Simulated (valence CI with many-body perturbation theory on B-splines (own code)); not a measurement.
## The 39-electron sequence from Db66+ to Og79+

Computed by valence CI with perturbative core correlation (CI+MBPT): three valence electrons over a frozen Dirac-Fock core [Kr], radial functions for each j: 9 s, 9 p, 10 d, 8 f, 5 g, 3 h, 1 i, with the one-electron correlation potential Σ1, the two-electron term Σ2, the three-electron term Σ3, Breit, model QED; selected CI, second order for the rest (own B-spline code, finite nucleus). Basis and details of the method differ along the sequence, and some ions are missing.

Excitation energies in eV above the lowest level of each ion. Labels name the leading LS component, so a column can jump where levels mix; a blank means that no level of the computed list carries the label, and where several do, the lowest of them is shown. The ionisation energies from NIST are mostly theoretical or semi-empirical. By estimate, terms of the open shell hold to 2 to 4 % up to charges of about 25 and to about 1 % beyond; near the neutral end and where shells cross, configurations can be misplaced by 0.1 to 0.6 eV.

```csv
Ion,Lowest level,IE (eV),"IE, NIST (eV)",4d3 4F_5/2,4d3 4P_3/2,4d3 2H_9/2,4d3 2G_7/2,4d3 4P_1/2,4d3 2D_5/2
Db66+,4d3 2D_3/2,4711,4710 ± 40,110.2,113.6,116.7,117.2,117.2,132.9
Sg67+,4d3 2D_3/2,4844.7,4840 ± 40,115.8,119.2,122.4,122.9,122.9,138.8
Bh68+,4d3 2D_3/2,4980.3,4980 ± 50,121.6,125.1,128.3,128.8,128.8,145.0
Hs69+,4d3 2D_3/2,5117.9,5110 ± 50,127.6,131.1,134.4,134.9,134.9,151.3
Mt70+,4d3 2D_3/2,5257.5,5250 ± 60,133.9,137.4,140.7,141.3,141.3,157.9
Ds71+,4d3 2D_3/2,5399.1,5400 ± 60,140.3,143.9,147.2,147.8,147.8,164.7
Rg72+,4d3 2D_3/2,5542.7,,147.0,150.7,154.0,154.6,154.6,171.7
Cn73+,4d3 2D_3/2,5688.2,,154.0,157.7,161.0,161.6,161.7,179.0
Fl75+,4d3 2D_3/2,5985.3,,168.6,172.4,175.8,176.4,176.5,194.3
Mc76+,4d3 2D_3/2,6136.9,,176.3,180.1,183.5,184.2,184.2,202.3
Lv77+,4d3 2D_3/2,6290.5,,184.3,188.1,191.5,192.3,192.3,210.6
Ts78+,4d3 2D_3/2,6446.1,,192.5,196.4,199.8,200.6,200.6,219.1
Og79+,4d3 2D_3/2,6603.8,,201.0,204.9,208.4,209.2,209.2,228.0
```

Does the computed ground configuration or its J change in this range?

No, it stays 4d3 with J = 3/2; its leading component is 43 % 2D at the start and 44 % 2D at the end, where the leading jj configuration holds 100 %.

Shares of the ionisation energy in eV, for some of the ions:

| Ion | Σ1 | Σ2 | Σ3 | Breit | QED |
| --- | --- | --- | --- | --- | --- |
| Db66+ | 3.28 | 2.13 | -0.0296 | -5.12 | 0.282 |
| Bh68+ | 3.31 | 2.17 | -0.0324 | -5.54 | 0.291 |
| Mt70+ | 3.33 | 2.21 | -0.0353 | -5.99 | 0.299 |
| Rg72+ | 3.36 | 2.25 | -0.0382 | -6.47 | 0.305 |
| Fl75+ | 3.39 | 2.31 | -0.0427 | -7.22 | 0.308 |
| Lv77+ | 3.42 | 2.35 | -0.0458 | -7.75 | 0.305 |
| Og79+ | 3.44 | 2.39 | -0.0489 | -8.30 | 0.298 |

Time and hardware: 13 timed runs behind this took 40 to 56 s of wall time each (median 51 s), on one thread of Arm Neoverse V1 or Arm Neoverse V2. The hosts were shared with other jobs.
